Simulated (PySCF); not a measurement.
A side-by-side comparison of computed properties.

First species: C3H12OSi2.
Numbering: `[CH3:1][CH:2]([CH3:3])[SiH2:4][O:5][SiH3:6]` (hydrogens: H7, H8, H9 on C1; H10 on C2; H11, H12, H13 on C3; H14, H15 on Si4; H16, H17, H18 on Si6)

Second species: C₃H₁₂OSi₂.
SMILES with atom numbers: `[OH:1][CH2:2][CH2:3][CH:4]([SiH3:5])[SiH3:6]` (hydrogens: H7 on O1; H8, H9 on C2; H10, H11 on C3; H12 on C4; H13, H14, H15 on Si5; H16, H17, H18 on Si6)

Structure used (GFN2-xTB), in Å, numbered top down from 1:
```xyz
18
C3H12OSi2 angstrom
O      1.192    1.089    1.590
C      1.749    0.882    0.310
C      1.077   -0.350   -0.278
C     -0.396   -0.097   -0.588
Si    -1.343    0.662    0.890
Si    -1.213   -1.689   -1.232
H      1.442    1.956    1.924
H      1.566    1.750   -0.338
H      2.835    0.730    0.392
H      1.169   -1.155    0.453
H      1.617   -0.648   -1.181
H     -0.440    0.639   -1.399
H     -1.143    2.111    0.996
H     -2.771    0.510    0.555
H     -1.102   -0.058    2.132
H     -1.289   -2.690   -0.166
H     -0.406   -2.239   -2.330
H     -2.553   -1.396   -1.741
```

Levels: CAM-B3LYP/def2-SVPD for dipole moment, HOMO energy, LUMO energy, HOMO–LUMO gap, static isotropic polarisability and electronic spatial extent ⟨r²⟩ about the centre of nuclear charge; TDDFT CAM-B3LYP/def2-SVPD for lowest singlet excitation; TDA CAM-B3LYP/def2-SVPD for lowest triplet excitation (Tamm–Dancoff); GFN2-xTB for rotational constant A and rotational constant C. Geometries: GFN2-xTB. Each structure is a single optimised conformer of the isolated species, non-relativistic unless stated; the electronic structure was computed with PySCF and density fitting.

The conformers computed, where there is a choice (atom-mapped SMILES and torsion angles):
- `[CH3:1][CH:2]([CH3:3])[SiH2:4][O:5][SiH3:6]`: C1–C2–Si4–O5 57°
- `[OH:1][CH2:2][CH2:3][CH:4]([SiH3:5])[SiH3:6]`: O1–C2–C3–C4 68°, C2–C3–C4–Si5 -50°, H–O1–C2–C3 -168°

Values for the first species:

```
Dipole moment                                                     : 0.83 D
HOMO energy                                                       : -9.16 eV
LUMO energy                                                       : 0.94 eV
HOMO–LUMO gap                                                     : 10.10 eV
Lowest singlet excitation                                         : 7.06 eV
Lowest triplet excitation (Tamm–Dancoff)                          : 6.80 eV
Static isotropic polarisability                                   : 90.4 au
Electronic spatial extent ⟨r²⟩ about the centre of nuclear charge : 1286 bohr²
Rotational constant A                                             : 4.464 GHz
Rotational constant C                                             : 0.957 GHz
```

**Question.** Estimate the same properties for the second species, and the change in each.

**Answer.** 
```tsv
property	first	second	second less first
dipole moment	0.83 D	2.85 D	+2.02 D
HOMO energy	-9.16 eV	-9.26 eV	-0.10 eV
LUMO energy	0.94 eV	0.94 eV	0.00 eV
HOMO–LUMO gap	10.10 eV	10.20 eV	+0.10 eV
lowest singlet excitation	7.06 eV	7.04 eV	-0.02 eV
lowest triplet excitation (Tamm–Dancoff)	6.80 eV	6.76 eV	-0.04 eV
static isotropic polarisability	90.4 au	95.5 au	+5.1 au
electronic spatial extent ⟨r²⟩ about the centre of nuclear charge	1286 bohr²	1135 bohr²	-151 bohr²
rotational constant A	4.464 GHz	3.256 GHz	-1.208 GHz
rotational constant C	0.957 GHz	1.094 GHz	+0.137 GHz
```

On the first: The vertical singlet–triplet gap S1 − T1 is 0.26 eV (TDDFT singlet less Tamm–Dancoff triplet; S1: HOMO→LUMO, weight 0.81; T1: HOMO→LUMO, weight 0.72). The polarisability is 13.40 Å³ as a volume (1 au = 0.148185 Å³), or 1.37 au for each of the 66 electrons.

On the second: In wavenumbers S1 is 56800 cm⁻¹ (1 eV = 8065.54 cm⁻¹). No computed singlet falls in the visible range (750 to 380 nm, 1.65 to 3.26 eV); S1 lies 3.78 eV above its blue end.

Run times: of two timed runs behind this (TDDFT CAM-B3LYP/def2-SVPD; inputs of 18 atoms), the shorter took 62 s of wall time and the longer 3 min, on one thread of Arm Neoverse V1 or Intel Xeon at 2.5 GHz. The hosts were shared with other jobs, which can slow a run.
